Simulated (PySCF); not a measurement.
PySCF was given this input:
```python
from pyscf import gto, scf, dft

mol = gto.M(
    atom='''
O    -0.043832    1.021486    0.014691
H    -0.966721    1.402032    0.005034
Cl    0.113890   -1.038569   -0.013779
''',
    basis='cc-pvdz',
    charge=1,
    spin=1,
    verbose=4,
)

mf = dft.UKS(mol)
mf.xc = 'b3lyp'
mf.kernel()
mf.analyze()
```

**Question.** What does this run give for the number of basis functions, HOMO energy, total energy, nuclear repulsion energy?

**Answer.** 
- number of basis functions: 37
- HOMO energy: -17.55 eV
- total energy: -535.512156 Ha
- nuclear repulsion energy: 42.4407 Eh

The ion is HOCl⁺ with its O–Cl bond deliberately stretched, not at its equilibrium geometry. These values belong to the state on which the SCF converged, a spin-contaminated doublet (⟨S²⟩ = 0.87) that isn't shown to be the lowest. The HOMO is the highest occupied level of either spin, here a beta one.
